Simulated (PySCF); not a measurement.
**Dipole moment and polarisability of `O=Cc1ccsc1`**

Species: C5H4OS.
Geometry (GFN2-xTB, Å), atoms numbered from 1 in this order:
```xyz
11
C5H4OS angstrom
O     -2.686    0.552    0.562
C     -1.833   -0.231    0.227
C     -0.415    0.070    0.081
C      0.572   -0.876   -0.318
C      1.812   -0.339   -0.375
S      1.815    1.332    0.055
C      0.132    1.307    0.313
H     -2.084   -1.286   -0.005
H      0.350   -1.903   -0.547
H      2.734   -0.814   -0.642
H     -0.390    2.191    0.622
```

Level: PBE0/def2-SVPD (PySCF), static field, nuclei fixed, core orbitals frozen in the response. The polarisability tensor in these axes (au):

```
x   104.48   6.76  -7.19
y     6.76  79.79   7.20
z    -7.19   7.20  50.65
```

**Question.** Diagonalise the tensor; give its mean and Δα, where Δα² is half the sum of the squared differences of the eigenvalues.

**Answer.** Principal values 47.67, 80.54 and 106.71 au; mean 78.31 au = 11.60 Å³ = 12.91 × 10⁻⁴⁰ C²·m²/J; Δα = 51.24 au (65 % of the mean).

**Question.** What is the dipole moment, and where does it point?

**Answer.** (2.99, -1.32, -0.81) D, 3.37 D in size, pointing from the negative to the positive side. Measured along this direction, the outermost atoms are O1 at the negative end and H10 at the positive end.

**Question.** Find the Langevin capture rate constant for H3O+ (19.018 u) meeting this molecule (111.998 u), k = 2.342 × 10⁻⁹ cm³/s × √(α in Å³ / reduced mass in u).

**Answer.** The reduced mass is 16.26 u, so k = 1.98 × 10⁻⁹ cm³/s. The formula leaves out the permanent dipole, which adds to the capture rate.

**Question.** In a dilute gas of rigid molecules at 400 K, how does the orientational term μ²/3kT compare with the electronic polarisability?

**Answer.** In Gaussian units μ²/3kT = 68.42 Å³ against 11.60 Å³, a ratio of 5.90; the Debye molar polarisation (4π/3)N_A(α + μ²/3kT) is 201.9 cm³/mol, leaving out the vibrational part.

**Question.** Traceless (Buckingham) quadrupole moment about the centre of nuclear charge: eigenvalues?

**Answer.** -9.04, -1.64, 10.68 D·Å. The values depend on the origin, since the dipole doesn't vanish. The electronic extent ⟨r²⟩ about the same centre is 885 bohr², a root-mean-square distance of 2.07 Å for the 58 electrons.

**Question.** Molar refractivity from α?

**Answer.** Lorentz–Lorenz: R = (4π/3)N_A α = 2.5225 cm³/(mol·Å³) × 11.60 Å³ = 29.3 cm³/mol, in the limit of long wavelengths.

**Question.** Give the principal axes and the span of the nuclei along them.

**Answer.** Largest value along (0.97, 0.22, -0.10), where the nuclei span 5.08 Å; middle along (-0.19, 0.94, 0.27), 4.32 Å; least along (0.15, -0.25, 0.96), 0.00 Å. The response follows the extents in order.

The structure is a single GFN2-xTB conformer in the gas phase; no vibrational or solvent corrections.

Cost: the TDDFT PBE0/def2-SVPD run behind this (11 atoms in its input) needed 20 s (wall time) on one thread (processor not recorded).
